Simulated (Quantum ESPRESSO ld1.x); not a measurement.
The run below uses ld1.x (Quantum ESPRESSO 7.5).

```
 &input
    zed=101.0,
    iswitch=1,
    rel=2,
    dft='RXC-VWN',
    config='[Kr] 4d10 4f3 5s0 5p0',
    rel_dist='energy',
    lsmall=.true.,
    prefix='ld1',
    max_out_wfc=37,
    file_charge='ld1.rho',
 /
```

Command: `OMP_NUM_THREADS=1 ld1.x < ld1.in > ld1.out`

Standard output:

```
     Program LD1 v.7.5 starts

     --------------------------- All-electron run ----------------------------

     dirac relativistic calculation

     atomic number is101.00
     dft =RXC-VWN   lsd =0 sic =0 latt =0  beta=0.20 tr2=1.0E-14
     Exchange-correlation= RXC-VWN
                           (   3   2   0   0   0   0   0)
     mesh =2153 r(mesh) =  99.57185 a.u. xmin = -8.00 dx = 0.00800
     1 Ry =  13.60569312 eV, c = 137.03599908

     n l j   nl                  e(Ry)          e(Ha)          e(eV)
     Spin orbit split results
     1 0 0.5 1S 1( 2.00)    -10845.1400     -5422.5700   -147555.6473
     2 0 0.5 2S 1( 2.00)     -2252.3769     -1126.1884    -30645.1487
     2 1 0.5 2P 1( 2.00)     -2183.1149     -1091.5574    -29702.7912
     2 1 1.5 2P 1( 4.00)     -1737.4114      -868.7057    -23638.6860
     3 0 0.5 3S 1( 2.00)      -720.1686      -360.0843     -9798.3931
     3 1 0.5 3P 1( 2.00)      -689.4657      -344.7329     -9380.6592
     3 1 1.5 3P 1( 4.00)      -582.6483      -291.3242     -7927.3346
     4 0 0.5 4S 1( 2.00)      -311.1391      -155.5695     -4233.2629
     4 1 0.5 4P 1( 2.00)      -297.2053      -148.6026     -4043.6836
     4 1 1.5 4P 1( 4.00)      -263.7977      -131.8989     -3589.1511
     3 2 1.5 3D 1( 4.00)      -537.2901      -268.6451     -7310.2043
     3 2 2.5 3D 1( 6.00)      -516.7616      -258.3808     -7030.9003
     4 2 1.5 4D 1( 4.00)      -243.0201      -121.5101     -3306.4575
     4 2 2.5 4D 1( 6.00)      -236.6772      -118.3386     -3220.1575
     4 3 2.5 4F 1( 3.00)      -211.2678      -105.6339     -2874.4455
     4 3 3.5 4F 1( 0.00)      -209.2854      -104.6427     -2847.4727
     5 0 0.5 5S 1( 0.00)      -170.9834       -85.4917     -2326.3471
     5 1 0.5 5P 1( 0.00)      -164.3467       -82.1734     -2236.0509
     5 1 1.5 5P 1( 0.00)      -150.7145       -75.3573     -2050.5755
     Averaged results
     1 0     1S 1( 2.00)    -10845.1400     -5422.5700   -147555.6473
     2 0     2S 1( 2.00)     -2252.3769     -1126.1884    -30645.1487
     2 1     2P 1( 6.00)     -1885.9792      -942.9896    -25660.0544
     3 0     3S 1( 2.00)      -720.1686      -360.0843     -9798.3931
     3 1     3P 1( 6.00)      -618.2541      -309.1271     -8411.7761
     4 0     4S 1( 2.00)      -311.1391      -155.5695     -4233.2629
     4 1     4P 1( 6.00)      -274.9336      -137.4668     -3740.6619
     3 2     3D 1(10.00)      -524.9730      -262.4865     -7142.6219
     4 2     4D 1(10.00)      -239.2144      -119.6072     -3254.6775
     4 3     4F 1( 3.00)      -210.1350      -105.0675     -2859.0325
     5 0     5S 1( 0.00)      -170.9834       -85.4917     -2326.3471
     5 1     5P 1( 0.00)      -155.2586       -77.6293     -2112.4007

     final scf error:  6.0E-15 reached in  38 iterations

     Etot =  -67760.608434 Ry,  -33880.304217 Ha, -921930.044177 eV

     Ekin =   89122.865310 Ry,   44561.432655 Ha, 1212578.355653 eV
     Encl = -170893.609280 Ry,  -85446.804640 Ha,-2325126.004549 eV
     Eh   =   14710.885323 Ry,    7355.442662 Ha,  200151.791278 eV
     Exc  =    -700.749787 Ry,    -350.374894 Ha,   -9534.186559 eV

     normalization and overlap integrals

     s(1S/1S) =  1.000000  <r> =   0.0118  <r2> =    0.0002  r(max) =   0.0068
     s(1S/2S) = -0.000000
     s(1S/3S) = -0.000000
     s(1S/4S) = -0.000000
     s(1S/5S) = -0.000000
     s(2S/2S) =  1.000000  <r> =   0.0488  <r2> =    0.0029  r(max) =   0.0418
     s(2S/3S) = -0.000000
     s(2S/4S) = -0.000000
     s(2S/5S) =  0.000000
     s(2P/2P) =  1.000000  <r> =   0.0390  <r2> =    0.0020  r(max) =   0.0299
     s(2P/3P) =  0.000000
     s(2P/4P) =  0.000000
     s(2P/5P) =  0.000000
     s(2P/2P) =  1.000000  <r> =   0.0505  <r2> =    0.0031  r(max) =   0.0392
     s(2P/3P) =  0.000000
     s(2P/4P) =  0.000000
     s(2P/5P) =  0.000000
     s(3S/3S) =  1.000000  <r> =   0.1270  <r2> =    0.0186  r(max) =   0.1192
     s(3S/4S) =  0.000000
     s(3S/5S) =  0.000000
     s(3P/3P) =  1.000000  <r> =   0.1187  <r2> =    0.0166  r(max) =   0.1091
     s(3P/4P) =  0.000000
     s(3P/5P) =  0.000000
     s(3P/3P) =  1.000000  <r> =   0.1386  <r2> =    0.0223  r(max) =   0.1291
     s(3P/4P) =  0.000000
     s(3P/5P) =  0.000000
     s(4S/4S) =  1.000000  <r> =   0.2624  <r2> =    0.0778  r(max) =   0.2569
     s(4S/5S) =  0.000000
     s(4P/4P) =  1.000000  <r> =   0.2579  <r2> =    0.0758  r(max) =   0.2508
     s(4P/5P) =  0.000000
     s(4P/4P) =  1.000000  <r> =   0.2898  <r2> =    0.0953  r(max) =   0.2850
     s(4P/5P) =  0.000000
     s(3D/3D) =  1.000000  <r> =   0.1187  <r2> =    0.0165  r(max) =   0.0992
     s(3D/4D) =  0.000000
     s(3D/3D) =  1.000000  <r> =   0.1244  <r2> =    0.0180  r(max) =   0.1032
     s(3D/4D) =  0.000000
     s(4D/4D) =  1.000000  <r> =   0.2779  <r2> =    0.0887  r(max) =   0.2674
     s(4D/4D) =  1.000000  <r> =   0.2864  <r2> =    0.0939  r(max) =   0.2761
     s(4F/4F) =  1.000000  <r> =   0.2590  <r2> =    0.0761  r(max) =   0.2224
     s(4F/4F) =  1.000000  <r> =   0.2628  <r2> =    0.0782  r(max) =   0.2260
     s(5S/5S) =  1.000000  <r> =   0.4637  <r2> =    0.2405  r(max) =   0.4718
     s(5P/5P) =  1.000000  <r> =   0.4648  <r2> =    0.2428  r(max) =   0.4756
     s(5P/5P) =  1.000000  <r> =   0.5070  <r2> =    0.2885  r(max) =   0.5194

     ------------------------ End of All-electron run ------------------------
```

Run on one thread of a shared host, so times are rough (Intel(R) Xeon(R) Processor @ 2.60GHz): 0.74 s of CPU time, 0.79 s wall, 38 iterations on 2153 mesh points.
